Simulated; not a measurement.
Consider the redistribution: `[F][Al]1[NH]C[S]1` + `O[SiH2][SiH2]Cl` → `C1[NH][AlH][S]1` + `O[SiH](F)[SiH2]Cl`.

Gas-phase electronic energies from the program, PBE0-D4/def2-TZVP geometries. CBS: MP2 limit from def2 TZ/QZ plus the TZ coupled-cluster correction, frozen cores. DFT in def2-TZVPP. B3LYP here is the variant with VWN-RPA as its local correlation; programs differ in this. HSE06 is defined as in plane-wave codes. Each species was taken in one conformer, which may not be the lowest.

| level | ΔE (kJ/mol) | difference from CCSD(T)/CBS |
| --- | --- | --- |
| r2SCAN-D4 | 27.9 | -0.8 |
| B97M-V | 17.7 | -11.0 |
| B3LYP-D4 | 26.6 | -2.1 |
| ωB97X-V | 25.6 | -3.1 |
| B3LYP | 28.1 | -0.6 |
| r2SCAN0 | 28.1 | -0.6 |
| HSE06 | 27.7 | -1.0 |
| CAM-B3LYP | 25.9 | -2.8 |
| LC-ωPBE | 28.8 | 0.1 |
| CCSD(T)/def2-TZVPP | 29.7 | 1.0 |
| CCSD(T)/CBS | 28.7 | 0 |

Largest T1 diagnostic among the species: 0.013.

Leaving LDA and LC-ωPBE aside and taking each functional with its dispersion term where it has one, the values, not all of them listed here, spread over 11.4 kJ/mol, from B97M-V to B2PLYP. LDA lies −6.6 kJ/mol from PBE without D4. At CCSD(T), def2-SVP lies +12.6 kJ/mol from the extrapolated value and def2-TZVPP +1.0 kJ/mol.

CCSD(T)/CBS has its own doubt, a few kJ/mol and more with outer-core shells, so smaller differences from it don't rank the levels.

Wall times of runs on species here (8 to 9 atoms): LC-wPBE/def2-TZVPP single point (2 runs), 1.5 to 3.4 s each; r2SCAN-D4/def2-TZVPP single point (4 runs), 2.2 to 6.5 s each; wB97X-V/def2-TZVPP single point (4 runs), 4 to 11 s each; PBE0-D4/def2-TZVP vibrational analysis (4 runs), 44 s to 2.7 min each. They ran on 2 to 4 threads of Arm Neoverse V2 (where recorded). Some hosts were shared, and the program was a development build.
